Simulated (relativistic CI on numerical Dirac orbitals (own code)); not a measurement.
# Line list: Electric-dipole lines, Mc⁷⁷⁺

These numbers are calculated, not measured: Dirac-Coulomb-Breit CI, separate exchange-only KLI orbitals for each configuration, model QED (radiative potential, 1s self-energy scaled to tabulated hydrogen-like ionisation energies up to Z = 110 and extrapolated), unscaled Slater integrals (own radial code, finite nucleus).

Configuration list (outside the closed core [Ar] 3d10): 4s2.4p6.4d2, 4s2.4p6.4d.4f, 4s2.4p5.4d3, 4s2.4p5.4d2.4f, 4s.4p6.4d3, 4s.4p6.4d2.4f, 4s2.4p6.4f.5s, 4s2.4p6.4d.5s, 4s2.4p6.4d.5p, 4s2.4p5.4d2.5s, 4s2.4p6.4d.5d, 4s2.4p6.4d.5f, 4s2.4p6.5s.5p, 4s2.4p6.4d.5g, 4s2.4p6.4d.6s, 4s2.4p6.4d.7s, 4s2.4p6.4f2, 4s2.4p5.4f3, 4s.4p6.4f3, 4p6.4d4, 4p5.4d5, 4p5.4d4.4f, 4s2.4p6.4f.5p, 4s2.4p5.4f2.5p, 4s.4p6.4f2.5p, 4s2.4p6.5s2, 4s2.4p5.4f.5s2, 4s.4p6.4f.5s2, 4s2.4p6.5p2, 4s2.4p5.4f.5p2, 4s.4p6.4f.5p2, 4s.4p6.4d.5s2, 4s.4p5.4d.4f.5s2, 4p6.4d.4f.5s2, 4p6.4d2.5s2, 4p5.4d3.5s2, 4p5.4d2.4f.5s2. Double excitations out of closed p, d and f shells are left out; levels of such configurations are missing from the list, as are those of other unlisted configurations, and high levels can miss mixing partners. These lack a partner that the ground configuration has and come out too high: 4s2.4p5.4d2.5s.

```
λ vac (Å)                     Lower                      Upper   A (s⁻¹)        gf  Branching (%)
   20.548      4s2.4p6.4d2 3F_2 [1]   4s2.4p6.4d.4f 3G°_3 [38]  1.27e+13  5.61e+00           99.9
   20.822      4s2.4p6.4d2 3F_3 [3]   4s2.4p6.4d.4f 3F°_3 [80]  6.17e+12  2.81e+00           56.3
   20.856      4s2.4p6.4d2 3F_3 [3]   4s2.4p6.4d.4f 3G°_4 [79]  5.09e+12  2.99e+00           47.2
   20.880      4s2.4p6.4d2 3P_0 [2]   4s2.4p6.4d.4f 3D°_1 [39]  9.42e+12  1.85e+00           88.6
   20.921      4s2.4p6.4d2 3P_2 [4]   4s2.4p6.4d.4f 3D°_2 [81]  7.34e+12  2.41e+00           68.9
   20.933      4s2.4p6.4d2 3P_1 [6]   4s2.4p6.4d.4f 3P°_1 [82]  7.74e+12  1.53e+00           77.8
   21.084      4s2.4p6.4d2 3P_2 [4]   4s2.4p6.4d.4f 3F°_3 [80]  4.65e+12  2.17e+00           42.5
   21.232      4s2.4p6.4d2 1G_4 [5]   4s2.4p6.4d.4f 3G°_4 [79]  5.71e+12  3.47e+00           52.8
   21.246  4s2.4p6.4d.4f 3H°_5 [42]     4s2.4p6.4f2 1I_6 [317]  7.38e+12  6.49e+00           91.3
   21.312      4s2.4p6.4d2 3F_2 [1]   4s2.4p6.4d.4f 3F°_2 [37]  8.08e+12  2.75e+00           99.9
   21.345      4s2.4p6.4d2 1G_4 [5]   4s2.4p6.4d.4f 1H°_5 [78]  6.97e+12  5.24e+00           99.9
   21.526     4s2.4p5.4d3 3P°_1 [8]  4s2.4p5.4d2.4f 3D_2 [115]  4.52e+12  1.57e+00           89.2
   21.551    4s2.4p5.4d3 3F°_3 [10]  4s2.4p5.4d2.4f 3F_3 [117]  3.86e+12  1.88e+00           80.7
   21.558    4s2.4p5.4d3 1H°_5 [28]  4s2.4p5.4d2.4f 3H_6 [207]  5.17e+12  4.68e+00           93.5
   21.561    4s2.4p5.4d3 3H°_6 [20]  4s2.4p5.4d2.4f 3I_7 [195]  5.45e+12  5.70e+00           99.8
   21.570    4s2.4p5.4d3 3F°_3 [10]  4s2.4p5.4d2.4f 3G_4 [116]  5.27e+12  3.31e+00           98.5
   21.595     4s2.4p5.4d3 3D°_2 [7]  4s2.4p5.4d2.4f 3F_3 [109]  4.20e+12  2.05e+00           91.5
   21.675    4s2.4p5.4d3 3G°_5 [19]  4s2.4p5.4d2.4f 3I_6 [193]  4.13e+12  3.78e+00           82.0
   21.990  4s2.4p6.4d.4f 3G°_3 [38]  4s2.4p5.4d2.4f 3H_4 [302]  8.40e+12  5.48e+00           71.4
   22.066     4s2.4p6.4d2 3F_4 [11]    4s2.4p5.4d3 3D°_3 [122]  6.68e+12  3.41e+00           79.3
   22.162      4s2.4p6.4d2 1G_4 [5]     4s2.4p5.4d3 1F°_3 [77]  6.76e+12  3.48e+00           93.6
   22.175      4s2.4p6.4d2 3F_3 [3]     4s2.4p5.4d3 3D°_2 [75]  5.97e+12  2.20e+00           82.7
   22.260      4s2.4p6.4d2 3P_2 [4]     4s2.4p5.4d3 3S°_1 [76]  5.38e+12  1.20e+00           69.7
   22.408      4s2.4p6.4d2 3F_2 [1]     4s2.4p5.4d3 3D°_1 [36]  5.43e+12  1.23e+00           87.9
   22.420     4s2.4p6.4d2 3F_4 [11]    4s2.4p5.4d3 3F°_4 [120]  7.46e+12  5.06e+00           99.8
   22.447  4s2.4p6.4d.4f 3H°_4 [35]  4s2.4p5.4d2.4f 3I_5 [212]  7.03e+12  5.84e+00           97.8
   22.851      4s2.4p6.4d2 1G_4 [5]     4s2.4p5.4d3 3F°_4 [74]  3.15e+12  2.22e+00           70.4
   22.897      4s2.4p6.4d2 3F_3 [3]     4s2.4p5.4d3 3F°_3 [67]  2.42e+12  1.33e+00           73.9
   23.932     4s2.4p6.4d2 3F_4 [11]    4s2.4p5.4d3 3G°_5 [104]  2.43e+12  2.29e+00          100.0
   27.596     4s2.4p6.4d2 3F_4 [11]   4s2.4p6.4d.4f 3G°_5 [88]  1.48e+12  1.86e+00           99.1
```

Terms are leading LS components. Brackets give the number of a level in order of energy, since labels repeat. The list gives strong lines, with weight on those to low levels, without lines whose two gauges differ by over a factor of 2.5, among the lowest 400 of 5247 levels, so that lines to higher ones, which can be the strongest, are missing. Levels whose partners in the same complex of configurations lie outside the list can be far off, and so can their lines. Rates are taken at the computed energies, electric ones in the length gauge.

At this charge energies of transitions that change n are usually good to better than 1 %, and those within a shell (Δn = 0) to a few per cent.

LS names give the leading component of a level, which can be under half, so a name can repeat, a term be missing and a line seem to break the LS rules.

Time and hardware: the run behind this took 6.6 s of wall time on one thread of Intel Xeon 6975P-C (Granite Rapids). The host was shared, so the time is rough.
